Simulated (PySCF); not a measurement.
Here is a job for PySCF.
```python
from pyscf import gto, scf, dft

mol = gto.M(
    atom='''
Cl   -0.025257    0.021813   -1.339020
Ge   -0.004290   -0.034762    0.674315
''',
    basis='sto-3g',
    charge=1,
    spin=0,
    verbose=4,
)

mf = dft.RKS(mol)
mf.xc = 'pbe'
mf.kernel()
g = mf.nuc_grad_method()
grad = g.kernel()
```

**Question.** What does this run give for the number of basis functions, total energy, HOMO energy, nuclear repulsion energy, HOMO-LUMO gap?

**Answer.** 
```yaml
number_of_basis_functions: 27
total_energy: -2507.3970 Eh
HOMO energy: -11.26 eV
nuclear_repulsion_energy: 142.9187 Eh
HOMO-LUMO gap: 1.97 eV
```
